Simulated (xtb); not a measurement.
CuI, singlet, from a rough starting geometry (GFN-xTB shapes and energies of metal compounds can be far from the true ones).

Here is a job for xtb.
```
$ xtb mol.xyz --gfn 2 --opt vtight --json

# file mol.xyz
2

Cu    -0.78967234    -0.53674984    -0.66770595
I      0.86803908     0.58435825     0.72387201
```

Problem. What does this run give for the HOMO-LUMO gap, dipole moment, total energy at the end of the optimisation?

Solution. 
The HOMO-LUMO gap comes out as 5.23 eV and the dipole moment is 9.48 D. The total energy at the end of the optimisation is -7.736498 Ha.
